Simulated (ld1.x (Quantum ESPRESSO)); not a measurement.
## Pd TM: all-electron and pseudo phase curves

ld1.x (Quantum ESPRESSO) 7.5 input, shortened:

```
&input
   title='Pd', zed=46., rel=1, dft='PBESOL', iswitch=3,
   config='[Kr] 4d9 5s0 5p0'
 /
 &inputp
   pseudotype=2, tm=.true., lloc=2,
   nlcc=.true., new_core_ps=.true.
 /
3
5S  1  0   0.00   0.00  2.15  2.15  0.0
5P  2  1   0.00   0.00  3.00  3.00  0.0
4D  3  2   9.00   0.00  1.90  1.90  0.0
 &test
   configts(1)='4d9 5s0 5p0'
 /
```

The phase is arctan(r·u′/u) with u = r·R(r), unwrapped; energies in Ry, scanned from -3 to 5 Ry. A pole is an energy at which the radial function vanishes at the test radius. The pseudo phase is shifted by a multiple of π to meet the all-electron one at the reference energy, and phase errors are pseudo minus all-electron; the curves can meet again beyond the range given. Levels narrower than the energy grid can be missing from the lists of poles. n/a: not evaluated, since a narrow level or a reset projector energy made the automatic matching unsafe.

```
channel  radius (bohr)  reference energy (Ry)  poles, all-electron  poles, pseudo  unbroken range about the reference energy with phases within 0.05 rad  phase error 1 Ry above the reference energy (rad)
      s           3.25                  -0.81                 0.01    -0.00, 3.77                                                              below 1.3                                             -0.005
      p           3.25                  -0.45                 0.88           0.87                                                                    n/a                                                n/a
      d           3.25                  -1.07          -1.00, 2.56    -1.00, 2.62                                                              below 4.4                                             +0.003
```

Note: ghost states, extra bound levels that the all-electron valence spectrum of the same l lacks: s at -103.3 eV, p at -31.8 eV. A true bound ghost makes a file unfit for plane-wave use.

Phases in the p channel:

| E (Ry) | all-electron | pseudo |
| --- | --- | --- |
| -3.00 | 1.364 | 4.503 |
| -2.76 | 1.352 | 4.489 |
| -2.52 | 1.337 | 4.469 |
| -2.28 | 1.319 | 1.348 |
| -2.04 | 1.296 | 1.301 |
| -1.80 | 1.266 | 1.268 |
| -1.56 | 1.224 | 1.226 |
| -1.32 | 1.163 | 1.164 |
| -1.08 | 1.062 | 1.062 |
| -0.84 | 0.868 | 0.869 |
| -0.60 | 0.414 | 0.414 |
| -0.36 | -0.467 | -0.467 |
| -0.12 | -1.062 | -1.062 |
| 0.12 | -1.310 | -1.310 |
| 0.36 | -1.434 | -1.435 |
| 0.60 | -1.510 | -1.511 |
| 0.84 | -1.563 | -1.565 |
| 1.08 | -1.606 | -1.609 |
| 1.32 | -1.643 | -1.648 |
| 1.56 | -1.679 | -1.687 |
| 1.80 | -1.718 | -1.729 |
| 2.04 | -1.762 | -1.781 |
| 2.28 | -1.819 | -1.854 |
| 2.52 | -1.901 | -1.970 |
| 2.76 | -2.036 | -2.200 |
| 3.00 | -2.304 | -2.771 |
| 3.24 | -2.912 | -3.706 |
| 3.48 | -3.732 | -4.191 |
| 3.72 | -4.163 | -4.390 |
| 3.96 | -4.357 | -4.493 |
| 4.20 | -4.461 | -4.556 |
| 4.44 | -4.525 | -4.599 |
| 4.68 | -4.570 | -4.632 |
| 4.92 | -4.603 | -4.658 |

Run time: the run behind this took 2.1 s of wall time on one thread (processor not recorded).
